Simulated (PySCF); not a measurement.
# Telling isomers of C$_{8}$H$_{9}$N apart by NMR

PySCF 2.14 calculation with GFN2-xTB geometry and NMR shieldings at PBE0/pcSseg-1/GIAO; one computed conformer, one averaged value for each set of equivalent atoms, no solvent, relativity neglected.

Scale: TMS for ¹H (σ = 31.72 ppm), ¹³C (σ = 186.93 ppm) (reference shieldings calculated alike). Where no couplings were computed, multiplicities follow the n + 1 count of equivalent neighbours, and m marks all less simple cases (inequivalent or close neighbours, rings, F or P nearby). Shifts are as computed. Against solution values, carbons near 30 ppm lie about +3 ppm off and those near 130 ppm about +5 ppm. Of 1211 compounds with measured shifts, 218 miss one by over three times the rms of a fit or turn the order of signals round; such compounds aren't used in these exercises. OH and NH positions are gas-phase values without hydrogen bonding to other molecules.

(1) Tabulate the signals of `C/C=C/c1ccncc1`, `[H]/N=C/[C@@H]1[C@H]2[C@H](C)[C@@]21C#C` and their relative energies.

(2) What is the quickest way to tell C/C=C/c1ccncc1 from [H]/N=C/[C@@H]1[C@H]2[C@H](C)[C@@]21C#C?

Results:

(1) 
```json
{"SMILES": "C/C=C/c1ccncc1", "carbon types": "1×C 6×CH 1×CH3", "δC": "156.3, 148.6, 138.0, 137.0, 124.5, 23.2", "δH": "8.88 (d, 2H), 7.28 (d, 2H), 7.06 (m, 1H), 6.52 (d, 1H), 2.14 (d, 3H)", "E rel. (kcal/mol)": "0.0"}
{"SMILES": "[H]/N=C/[C@@H]1[C@H]2[C@H](C)[C@@]21C#C", "carbon types": "2×C 5×CH 1×CH3", "δC": "172.7, 83.8, 80.6, 55.1, 43.5, 25.2, 15.7, 12.9", "δH": "10.95 (br s, 1H), 7.94 (d, 1H), 2.35 (m, 1H), 1.78 (s, 1H), 1.74 (m, 1H), 1.26 (m, 3H), 1.17 (m, 1H)", "E rel. (kcal/mol)": "89.2"}
```

Energies are electronic energies at PBE0/pcSseg-1 on these geometries, without zero-point or thermal terms, each for the one conformer computed, which needn't be the lowest.

(2) Count the carbon signals: 6 against 8. The first has a substituted aromatic carbon (C) at 148.6 ppm, the second an alkyne carbon (C) at 83.8 ppm. Their most deshielded carbons lie at 156.3 and 172.7 ppm. In the proton spectra the most deshielded non-exchanging signals are 8.88 (d, 2H) and 7.94 (d, 1H).

Of two timed runs behind this (PBE0/pcSseg-1 NMR shielding; inputs of 18 atoms), the shorter took 25 s of wall time and the longer 1.9 min, on one thread (processor not recorded).
